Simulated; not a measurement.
All-electron atom: Pa LXXXIX in [He] 2s1 (the NIST ground configuration). Calculated with a radial shooting solver on a logarithmic mesh with Libxc functionals: Dirac Kohn-Sham, LB94 model potential, spin-unpolarised, spherical densities, finite nucleus; Fermi nuclear charge, rms radius 5.6995 fm.

Normalised radial functions P(r) = r R(r) (large component), r in bohr:

| r | 1s1/2 | 2s1/2 |
|---|---|---|
| 0.0006627 | 2.0947 | 0.8870 |
| 0.0007966 | 2.3778 | 1.0043 |
| 0.0009653 | 2.7062 | 1.1391 |
| 0.00116 | 3.0535 | 1.2800 |
| 0.001395 | 3.4324 | 1.4315 |
| 0.001676 | 3.8415 | 1.5918 |
| 0.002031 | 4.2961 | 1.7648 |
| 0.002442 | 4.7515 | 1.9310 |
| 0.002935 | 5.2155 | 2.0902 |
| 0.003528 | 5.6732 | 2.2320 |
| 0.004274 | 6.1221 | 2.3465 |
| 0.005138 | 6.4979 | 2.4057 |
| 0.006176 | 6.7887 | 2.3935 |
| 0.007423 | 6.9592 | 2.2843 |
| 0.008995 | 6.9699 | 2.0378 |
| 0.01081 | 6.7866 | 1.6477 |
| 0.013 | 6.3926 | 1.0879 |
| 0.01562 | 5.7863 | 0.3539 |
| 0.01893 | 4.9544 | -0.5770 |
| 0.02275 | 4.0244 | -1.5725 |
| 0.02735 | 3.0487 | -2.5764 |
| 0.03287 | 2.1238 | -3.4623 |
| 0.03951 | 1.3378 | -4.0875 |
| 0.04788 | 0.7259 | -4.3278 |
| 0.05755 | 0.3480 | -4.1009 |
| 0.06917 | 0.1399 | -3.4700 |
| 0.08315 | 0.0455 | -2.5870 |
| 0.1007 | 0.0107 | -1.6298 |
| 0.1211 | 0.0020 | -0.8787 |
| 0.1456 | 0.0002 | -0.3869 |
| 0.175 | 0.0000 | -0.1338 |

1s1/2: eigenvalue -126023 eV, 0 radial nodes, <r> = 0.0138 bohr, 90 % of the charge inside 0.0255 bohr. 2s1/2: eigenvalue -32020 eV, 1 radial node at r = 0.0169 bohr, <r> = 0.0551 bohr, 90 % of the charge inside 0.0869 bohr.

The run behind this took 0.02 s of wall time on one thread (processor not recorded).
